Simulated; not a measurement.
Consider the isomerisation: `C[CH](F)[GaH2]` → `[CH3][GaH][CH2]F`.

Computed with an electronic-structure code on PBE0-D4/def2-TZVP structures; ΔE is electronic, products minus reactants. CCSD(T)/CBS is the MP2 limit (def2-TZVPP, def2-QZVPP) plus CCSD(T) − MP2 in def2-TZVPP, frozen cores. DFT in def2-TZVPP. B3LYP here is the variant with VWN-RPA as its local correlation; programs differ in this. For Ga outer-core shells are correlated without core-valence functions, which leaves a few kJ/mol of doubt a bond. Scalar relativity is left out up to krypton. Each species was taken in one conformer, which may not be the lowest.

```
             level  ΔE (kJ/mol)  difference from CCSD(T)/CBS
         r2SCAN-D4        -29.3                          3.6
           PBE0-D4        -29.6                          3.3
          B3LYP-D4        -28.6                          4.3
           ωB97M-V        -28.8                          4.1
            B2PLYP        -31.4                          1.5
               PBE        -29.9                          3.0
            r2SCAN        -29.6                          3.3
             B3LYP        -30.5                          2.4
     HF/def2-TZVPP        -25.6                          7.3
   CCSD/def2-TZVPP        -31.3                          1.6
CCSD(T)/def2-TZVPP        -31.3                          1.6
     HF/def2-QZVPP        -25.5                          7.4
    MP2/def2-QZVPP        -35.7                         -2.8
SCS-MP2/def2-QZVPP        -32.3                          0.6
     MP2/CBS(def2)        -36.4                         -3.5
    CCSD/CBS(def2)        -32.9                          0.0
       CCSD(T)/CBS        -32.9                            0
```

Largest T1 diagnostic among the species: 0.012.

In def2-TZVPP, CCSD(T) changes the Hartree–Fock value by −5.7 kJ/mol (the triples alone add +0.0 kJ/mol) and MP2 changes it by −9.3 kJ/mol.

CCSD(T)/CBS has its own doubt, a few kJ/mol and more with outer-core shells, so smaller differences from it don't rank the levels.

Wall-clock times of runs on species here (10 atoms): PBE0-D4/def2-TZVPP single point (2 runs), 2 to 2.5 s each; r2SCAN-D4/def2-TZVPP single point (2 runs), 3.2 to 4.2 s each; B97M-V/def2-TZVPP single point, 8 s; MP2/def2-QZVPP single point (2 runs), 11 to 18 s each; PBE0-D4/def2-TZVP relaxation (2 runs), 26 to 51 s each; PBE0-D4/def2-TZVP vibrational analysis, 1.9 min. They ran on 4 threads of Arm Neoverse V1 or Intel Xeon 6975P-C. The hosts were shared, and the program was a development build.
